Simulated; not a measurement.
**Redistribution: C2H4FI + C3H6I2 → C2H4I2 + C3H6FI**

Species: C2H4FI (1-fluoro-2-iodoethane) `FCCI`, singlet; C3H6I2 (1,2-diiodopropane) `CC(I)CI`, singlet; C2H4I2 (1,2-diiodoethane) `ICCI`, singlet; C3H6FI `CC(I)CF`, singlet. The partners trade F for I; both sit on C, so the bond types are kept.

Shapes, held fixed at every level: PBE0-D4/def2-TZVP. Flexible molecules stand in one conformer, not always the lowest. Programs: an electronic-structure code. Electronic energies: no zero-point or thermal term.

Estimate ΔE of this reaction.

The highest level, CCSD(T)/def2-TZVPP, gives ΔE = +4.9 kJ/mol; the levels span +0.6 to +4.9. The column of differences is taken from that level and isn't an error. No measured value is set beside it here. For atoms past krypton def2 sets carry core potentials with scalar relativity. Outer-core shells of I are correlated in most correlated rows, in sets that cover them unevenly.

```
               level                    kind  ΔE (kJ/mol)  less CCSD(T)/def2-TZVPP
       HF/def2-TZVPP            Hartree–Fock         +0.6                     -4.3
   PBE-D4/def2-TZVPP                     GGA         +4.2                     -0.7
r2SCAN-D4/def2-TZVPP                meta-GGA         +3.0                     -1.9
  wB97M-V/def2-TZVPP  range-separated hybrid         +3.8                     -1.1
  wB97X-V/def2-TZVPP  range-separated hybrid         +3.5                     -1.4
   B2PLYP/def2-TZVPP           double hybrid         +3.6                     -1.3
     CCSD/def2-TZVPP   coupled cluster or CI         +3.9                     -1.0
  CCSD(T)/def2-TZVPP   coupled cluster or CI         +4.9                      0.0
```

Timing: 27 timed runs behind this (inputs of 8 to 11 atoms) took 1.3 s to 5.7 min of wall time each (median 6.5 s), on 2 to 4 threads of various AMD EPYC, Arm Neoverse and Intel Xeon processors (where recorded), plus one NVIDIA H100 GPU for 7 of the runs. Some hosts and some GPUs were shared with other jobs. The program was a development build.
